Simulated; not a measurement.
Values are calculated unless marked as measured or tabulated.
Removal energies from the radon ion Rn8+, [Xe] 4f14 5d10, by Delta-SCF beside the eigenvalue of the level emptied. Code: a radial shooting solver on a logarithmic mesh with Libxc functionals. Model: scalar-relativistic Kohn-Sham, LDA (Slater exchange, Perdew-Wang correlation), spin-polarised, spherical densities, finite nucleus; Fermi nuclear charge, rms radius of each element as measured or else 0.836 A^(1/3) + 0.57 fm. Open shells are filled with parallel spins first.

removed from,final configuration,Delta-SCF (eV),-eigenvalue (eV)
5d,[Xe] 4f14 5d9,156.90,146.87
5p,[Kr] 4d10 4f14 5s2 5p5 5d10,241.33,230.03
5s,[Kr] 4d10 4f14 5s1 5p6 5d10,316.60,304.36
4f,[Xe] 4f13 5d10,340.70,321.19

Timing: 5 timed runs behind this needed 0.2 s of wall time each, on one thread (processor not recorded).
